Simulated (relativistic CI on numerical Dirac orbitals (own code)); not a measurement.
Computed by Dirac-Coulomb-Breit CI, orbitals from a KLI potential per configuration, model QED (radiative potential, 1s self-energy scaled to tabulated hydrogen-like ionisation energies), unscaled Slater integrals (own radial code, finite nucleus).

The strongest absorption lines from the ground level of an ion, among the configurations computed and to levels below about 365 eV (vacuum wavelength in nm, gf): 3.4029 (11), 3.4039 (0.38), 3.4096 (6.3), 3.4223 (1.6), 3.4302 (10), 4.2236 (0.85), 4.2580 (0.58), 4.2616 (0.77).

(1) Which ion is it?
A. Th46+
B. Th48+
C. Cf56+
D. Pb40+

Results:

(1) B. Th48+ has 42 electrons and the ground level 4s²4p⁶4d⁶ ³F4; the strongest line goes to 4s²4p⁶4d⁵4f ³F°4. The pattern of lines fixes the number of electrons, and along that sequence the line energies rise steadily with the charge (about as its square where n changes within one kind of shell, about linearly where n is kept but much faster in heavy ions where fine structure, which grows about as Z⁴, sets the gap, and irregularly where shells cross), which fixes Z. Configurations outside the model, such as inner-shell arrays, can give stronger lines. At this charge energies of transitions that change n are usually good to better than 1 %, and those within a shell (Δn = 0) to a few per cent.

LS names give the leading component of a level, which can be under half, so a name can repeat, a term be missing and a line seem to break the LS rules.

Run time: the calculation behind this took 2.6 s of wall time on one thread (processor not recorded).
